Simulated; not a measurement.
CH$_{3}$AlF$_{2}$Si, SMILES `F[Si]1(F)[CH2][AlH]1`. Total charge 0; spin multiplicity 1.

```xyz
8

F    -2.345    0.078   -0.221
Si   -0.837    0.193   -0.733
F    -0.896   -0.140   -2.291
C     0.361   -0.757    0.320
Al    0.720    1.154    0.705
H     0.179   -1.650    0.918
H     1.223   -0.942   -0.354
H     1.596    2.065    1.657
```

Q: What are the harmonic wavenumbers in cm⁻¹ at PBE0-D4/def2-TZVP (finite differences of forces, unscaled)? (Estimate.)

A: the program gave: 115, 186, 254, 269, 320, 398, 422, 498, 554, 723, 786, 848, 906, 927, 1325, 1930, 2948, 3141.

Q: Is this a minimum?

A: Yes, all 18 modes are real.

Q: Give the ideal-gas thermochemistry at 298.15 K and 1 bar (rigid rotor, harmonic oscillator; point group C1, symmetry number 1).

A: Zero-point energy 99.0 kJ/mol; H(298) − E = 119.4 kJ/mol; entropy 339.3 J/(mol·K), of which translation 167.3, rotation 113.1, vibration 58.9; G(298) − E = 18.3 kJ/mol.

Q: Rotational constants (cm⁻¹)?

A: 0.1777, 0.0739, 0.0653.

Wall times of runs on this molecule (8 atoms): PBE0-D4/def2-TZVP relaxation, 3 min; PBE0-D4/def2-TZVP vibrational analysis, 5.4 min. They ran on 2 threads of Intel Xeon at 2.5 GHz. The hosts were shared, and the program was a development build.
